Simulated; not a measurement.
Total energies of TiMeF3 (CH₃F₃Ti) from the program at PBE0-D4/def2-TZVP, gas phase (1 Eh = 27.2114 eV = 2625.5 kJ/mol). The reference geometry is relaxed at r2SCAN-D4/def2-SVP.

```xyz
8

Ti    0.954    0.130    0.111
C    -1.053   -0.144   -0.122
H    -1.533   -0.174    0.871
H    -1.230   -1.097   -0.651
H    -1.468    0.692   -0.711
F     1.643    0.143   -1.488
F     1.531   -1.206    1.065
F     1.156    1.656    0.925
```

| state | geometry | energy (Eh) |
| --- | --- | --- |
| charge 0 singlet | reference | -1188.74730 |
| charge 1 doublet | reference | -1188.33896 |
| charge 1 doublet | relaxed at r2SCAN-D4/def2-SVP | -1188.36876 |
| free Ti atom (triplet) | – | -849.14317 |
| free C atom (triplet) | – | -37.80537 |
| free H atom (doublet) | – | -0.50104 |
| free F atom (doublet) | – | -99.67617 |

Task: Work out the vertical ionisation energy to the doublet.

Result: E(charge 1 doublet) − E(charge 0 singlet) = -1188.33896 − (-1188.74730) = 0.40834 Eh = 11.11 eV. For comparison, −ε of the highest occupied level is 8.88 eV at this level, 2.23 eV less.

Task: How much does the charge 1 doublet relax, and what is the adiabatic ionisation energy?

Result: Relaxation: -1188.33896 − (-1188.36876) = 0.02980 Eh = 0.81 eV. Adiabatic ionisation energy: 0.37854 Eh = 10.30 eV, without zero-point energy. 

Task: What is the binding energy per atom against free atoms?

Result: Atoms: 1 × (-849.14317) + 1 × (-37.80537) + 3 × (-0.50104) + 3 × (-99.67617) = -1187.48017 Eh. Binding: -1187.48017 − (-1188.74730) = 1.26713 Eh = 34.48 eV, or 4.31 eV for each of 8 atoms (no zero-point energy, no counterpoise term).

Timing: 3 timed runs behind this (PBE0-D4/def2-TZVP single point; inputs of 8 atoms) needed 1.8 to 3.8 s of wall time each, on 4 threads of Arm Neoverse V2. Launch command: `dft run in.yaml --threads 4 --pin off --events-out ev --progress --plain --max-ram 3916MiB`. The hosts were shared, so the times are rough. The program was a development build.
